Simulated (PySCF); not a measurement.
Spectrum to structure. Level of theory: PySCF, TDDFT B3LYP/def2-SVPD, vertical, gas phase, core orbitals frozen in the response. Geometries: GFN2-xTB, one conformer each.

```json
{"state": "S1", "E (eV)": "5.69", "f": "0.0063"}
{"state": "S2", "E (eV)": "6.30", "f": "0.120"}
{"state": "S3", "E (eV)": "6.42", "f": "0.0091"}
{"state": "S4", "E (eV)": "6.49", "f": "0.077"}
{"state": "S5", "E (eV)": "6.68", "f": "0.030"}
{"state": "S6", "E (eV)": "6.70", "f": "0.076"}
{"state": "S7", "E (eV)": "6.77", "f": "0.010"}
{"state": "S8", "E (eV)": "6.88", "f": "0.0093"}
```

Triplets computed (Tamm–Dancoff): 4.51, 5.23, 5.34 eV.

Question: Which candidate is it? All have the formula C5H9NO2.
A. `CCN(C)C(=O)C=O`
B. `C=N[C@H](C)CC(=O)O`
C. `O=CNC/C=C/CO`
D. `COC/C=N/C(C)=O`
E. `O=CNC/C=C\CO`

Answer: C. Its S1, at 5.69 eV, is the highest among the candidates; the nearest of the others has S1 at 5.19 eV. S1 is HOMO→LUMO+2 (26%), HOMO→LUMO (20%), HOMO-1→LUMO+2 (18%). Löwdin shares by element: HOMO carbon 32% or more, oxygen 31% or more, nitrogen 10% (atoms not listed hold the other 27%); LUMO carbon 62% or more, oxygen 5% or more (atoms not listed hold the other 33%). At the same level the other candidates give, for their lowest levels:
- `O=CNC/C=C\CO`: 5.19 eV (f 0.015); 5.30 eV (f 0.006); 5.87 eV (f 0.002); 6.22 eV (f 0.087); 6.41 eV (f 0.007); T1 4.18 eV; HOMO -7.03, LUMO -1.02 eV
- `C=N[C@H](C)CC(=O)O`: 4.87 eV (f 0.001); 5.78 eV (f 0.000); 6.17 eV (f 0.001); 6.67 eV (f 0.006); 6.70 eV (f 0.023); T1 4.07 eV; HOMO -7.16, LUMO -0.71 eV
- `COC/C=N/C(C)=O`: 4.32 eV (f 0.001); 5.11 eV (f 0.003); 5.46 eV (f 0.017); 5.60 eV (f 0.008); 6.49 eV (f 0.043); T1 3.89 eV; HOMO -7.13, LUMO -1.46 eV
- `CCN(C)C(=O)C=O`: 3.27 eV (f 0.001); 4.15 eV (f 0.048); 4.63 eV (f 0.006); 6.59 eV (f 0.013); 6.67 eV (f 0.000); T1 2.71 eV; HOMO -7.18, LUMO -2.43 eV

Time and hardware: 5 timed runs behind this (TDDFT B3LYP/def2-SVPD; inputs of 17 atoms) took 51 to 65 s of wall time each (median 57 s), on one thread of Arm Neoverse V1 or Arm Neoverse V2. The hosts were shared with other jobs, which can slow a run.
